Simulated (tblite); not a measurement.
C8H8S2.
Structure used (GFN2-xTB), in Å, numbered top down from 1:
```xyz
18
C8H8S2 angstrom
C     -2.776   -1.174   -0.715
C     -1.730   -0.817   -0.253
C     -0.475   -0.353    0.233
C     -0.186   -0.175    1.739
C      0.806    0.890    1.318
C      1.472    0.398    0.038
C      0.858   -0.940   -0.292
S      0.835   -1.301   -2.086
C      0.133    1.085   -0.007
S     -0.463    2.527   -0.827
H     -3.694   -1.503   -1.100
H     -1.035    0.242    2.275
H      0.197   -1.051    2.263
H      1.263    1.636    1.944
H      2.429    0.765   -0.292
H      1.228   -1.832    0.216
H      1.697   -0.349   -2.438
H     -0.567    1.958   -2.028
```

Computed with GFN2-xTB (tblite): harmonic, unscaled wavenumbers at the GFN2-xTB geometry, gas phase. The method is semi-empirical: single wavenumbers can be off by several per cent or more. Modes of hydrogen on sulfur can be 10 to 20 % off. One conformer, not necessarily the lowest. The optimisation stopped once no atom felt more than 0.01 eV/Å.

Lowest wavenumbers of the output (negative numbers stand for imaginary wavenumbers):
```
mode    cm-1
  1    -175.6
  2      83.4
  3      88.6
  4     100.6
  5     180.1
  6     225.5
  7     235.6
  8     247.7
  9     358.9
 10     419.2
 11     427.9
 12     465.6
 13     502.6
 14     587.8
 15     656.9
```

Q: Is this structure a minimum?

A: No. 1 mode is imaginary beyond 20i (176i cm⁻¹), so at this level the point lies at or near a first-order saddle.

Q: Which atoms move in the imaginary mode?

A: 176i: H17 (S–H hydrogen) 92 %. These are shares of the mass-weighted motion.

Q: What is the remedy?

A: Step along that mode in both directions, optimise again with tighter thresholds and repeat the frequencies. The zero-point energy of this point (78.9 kcal/mol) counts the 47 real modes alone, and thermal corrections from it aren't those of a minimum.

Run time: the GFN2-xTB harmonic vibrations run behind this (18 atoms in its input) took 0.86 s of wall time on one thread of Arm Neoverse V1, with a peak memory of 0.18 GiB. The host was shared with other jobs.
